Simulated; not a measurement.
Species: the holmium ion Ho6+. Configuration: [Kr] 4d10 4f9 5s2 5p4. Method: non-relativistic Kohn-Sham, LDA (Slater exchange, Perdew-Wang correlation), spin-unpolarised, spherical densities, point nucleus; relativity is left out, which matters for an element this heavy; computed with a radial shooting solver on a logarithmic mesh with Libxc functionals.

Normalised radial functions P(r) = r R(r), r in bohr:

```
   r/bohr * 3d, o 4p, + 5p (the largest magnitude, 2.24, reaches the edge; | marks zero, & curves that meet)
0.0009808                             &
 0.001298                             &
 0.001703                             &
 0.002254                             &
 0.002958                             &
 0.003883                             &
 0.005138                             &
 0.006744                             &o
 0.008852                             &o
  0.01171                             *+o
  0.01537                             *+ o
  0.02034                             |*+ o
   0.0267                             | &  o
  0.03505                             |  &   o
  0.04637                             |  +  *o
  0.06086                             |  +   o  *
  0.07989                             |+ o           *
   0.1057                           o+|                    *
   0.1387                     o   +   |                         *
   0.1836                  o      +   |                          *
    0.241                       o   + |                      *
   0.3163                             |  + o         *
   0.4185                             |     +*        o
   0.5493                             | *  +             o
   0.7268                           + *            o
    0.954                    +        *     o
    1.252                 +           * o
    1.657                   +         &
    2.175                        +    &
    2.854                           + &
    3.777                             &
```

3d: eigenvalue -1442.3 eV, 0 radial nodes, <r> = 0.209 bohr, 90 % of the charge inside 0.325 bohr. 4p: eigenvalue -375.97 eV, 2 radial nodes at r = 0.0949, 0.281 bohr, <r> = 0.565 bohr, 90 % of the charge inside 0.821 bohr. 5p: eigenvalue -99.594 eV, 3 radial nodes at r = 0.0939, 0.271, 0.673 bohr, <r> = 1.37 bohr, 90 % of the charge inside 1.97 bohr.

Timing: the run behind this needed 0.12 s of wall time on one thread (processor not recorded).
